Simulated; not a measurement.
Question: The table gives one normalised radial function P(r) = r R(r) (large component) of Pu46+ in [Kr] 4d10 4f2 (r in bohr). All-electron calculation, Dirac Kohn-Sham, LB94 model potential, spin-unpolarised, spherical densities, finite nucleus; open shells fill j = l - 1/2 first; Fermi nuclear charge, rms radius 5.8948 fm. Program: a radial shooting solver on a logarithmic mesh with Libxc functionals.

r	P
0.0006069	0.0029
0.000784	0.0047
0.001005	0.0074
0.001298	0.0118
0.001676	0.0187
0.002165	0.0295
0.002775	0.0456
0.003585	0.0709
0.00463	0.1090
0.005981	0.1650
0.007665	0.2419
0.009901	0.3497
0.01279	0.4880
0.01652	0.6493
0.02117	0.8034
0.02735	0.9100
0.03533	0.8829
0.04563	0.6298
0.05848	0.1240
0.07554	-0.5803
0.09758	-1.1730
0.126	-1.2131
0.1615	-0.4600
0.2086	0.8650
0.2695	1.9195
0.3482	2.0051
0.4461	1.3007
0.5763	0.5036
0.7444	0.1068
0.9616	0.0107
1.232	0.0005
1.592	0.0000

Which n and l does it have? It may be an empty orbital.

Answer: n = 4, l = 1: the number of nodes gives n - l - 1 = 2, the rise at small r points to l (this Dirac orbital starts outside the nucleus as r^gamma with gamma = sqrt((l + 1)^2 - (Z/c)^2) = 1.88; the j = 3/2 orbital of l + 1 starts with the same power, but with a smaller coefficient, and then steepens), and the extent must fit the shell. The curve is that of 4p3/2; the two j differ most near the nucleus, where j = l - 1/2 has the larger amplitude, and in heavy atoms j = l - 1/2 is also the more compact. 4p3/2: eigenvalue -2931.8 eV, 2 radial nodes at r = 0.0614, 0.178 bohr, <r> = 0.320 bohr, 90 % of the charge inside 0.458 bohr.

Time and hardware: the calculation behind this needed 0.13 s on one thread (processor not recorded).
